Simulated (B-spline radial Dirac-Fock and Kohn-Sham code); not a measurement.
# Compton profile of U⁺

System: U⁺ in the configuration [Rn] 5f3 7s2.

Calculated with a radial finite-basis atomic code, using the impulse approximation on relativistic Hartree-Fock (Dirac-Fock) wave functions, averaged over the configuration. pz is in atomic units of momentum; subshell profiles are per electron, for a selection of subshells; open shells are spread over both j values by their weights.

```
 pz   J total   J 3d5/2   J 4p1/2   J 5f5/2   J 7s1/2
0.2     11.84    0.0252    0.0724     0.188      1.02
0.3     10.89    0.0252    0.0724     0.188     0.602
0.4     10.12    0.0252    0.0724     0.188     0.303
0.5     9.589    0.0252    0.0724     0.188     0.151
0.6     9.196    0.0252    0.0724     0.188    0.0976
0.8     8.488    0.0252    0.0723     0.186    0.0876
  1     7.725    0.0252    0.0723     0.182    0.0710
1.2     7.011    0.0252    0.0722     0.175    0.0428
1.4     6.433    0.0252    0.0720     0.164    0.0216
1.6     5.992    0.0252    0.0718     0.151    0.0109
1.8     5.643    0.0252    0.0714     0.137   0.00706
  2     5.343    0.0252    0.0710     0.122   0.00624
2.5     4.644    0.0252    0.0692    0.0861   0.00577
  3     3.969    0.0252    0.0664    0.0571   0.00374
  4     2.952    0.0252    0.0578    0.0220  0.000938
  5     2.415    0.0251    0.0461   0.00766  0.000645
  7     1.794    0.0248    0.0228   0.00165  0.000343
 10     1.088    0.0232   0.00666   0.00139  7.62e-05
 15    0.5374    0.0173   0.00487  0.000588  3.89e-05
 20    0.3078    0.0105   0.00256  0.000172  8.45e-06
 30    0.1241   0.00281  0.000351  1.45e-05  5.47e-06
 40   0.05968  0.000681  0.000286  1.62e-06  1.52e-06
 60   0.01962  5.14e-05  0.000141    < 1e-6    < 1e-6
100  0.004638  1.00e-06  1.91e-05    < 1e-6    < 1e-6
```

Question: What is the peak value J(0), and which subshell contributes most to it?

Answer: J(0) = 13.02. The 7s1/2 subshell gives the largest part, 24 %.

Mean momentum ⟨p⟩ by subshell (a.u.): 1s1/2 111, 2s1/2 39.6, 2p1/2 51.3, 2p3/2 41.3, 3s1/2 19.6, 3p1/2 23.3, 3p3/2 20.3, 3d3/2 24.4, 3d5/2 23.5, 4s1/2 10.5, 4p1/2 11.8, 4p3/2 10.6, 4d3/2 11.9, 4d5/2 11.5, 4f5/2 12.5, 4f7/2 12.3, 5s1/2 5.19, 5p1/2 5.58, 5p3/2 5.00, 5d3/2 5.05, 5d5/2 4.88, 5f5/2 3.62, 5f7/2 3.54, 6s1/2 2.21, 6p1/2 2.24, 6p3/2 1.92, 7s1/2 0.712.
